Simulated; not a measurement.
Bonds to the group Y in Y-Ge(OH)3. Isolated molecules, 0 K electronic values unless said otherwise. Each species was relaxed from one start; no search for lower structures was made at this level. Strings in code marks are SMILES.

Computed with B3LYP-D3(BJ)/def2-TZVP // B3LYP-D3(BJ)/def2-SVP. All candidates: neutral, multiplicity 1. B3LYP has the VWN-RPA correlation part, as in Gaussian.

```yaml
vertical ionisation energy (Delta-SCF): 9.25 eV
HOMO–LUMO gap: 6.65 eV
HOMO: -7.08 eV
```

Identify which member has these values.
A) `C[C](C)(C)[Ge]([OH])([OH])[OH]`
B) `[OH][Ge]([OH])([OH])[CH2]C(F)(F)F`
C) `C=C[CH2][Ge]([OH])([OH])[OH]`
D) `C=[CH][Ge]([OH])([OH])[OH]`

C, `C=C[CH2][Ge]([OH])([OH])[OH]`. The others give `C=[CH][Ge]([OH])([OH])[OH]`: 10.24 eV, 7.07 eV, -8.05 eV; `C[C](C)(C)[Ge]([OH])([OH])[OH]`: 9.52 eV, 7.36 eV, -7.58 eV; `[OH][Ge]([OH])([OH])[CH2]C(F)(F)F`: 11.01 eV, 8.40 eV, -8.78 eV
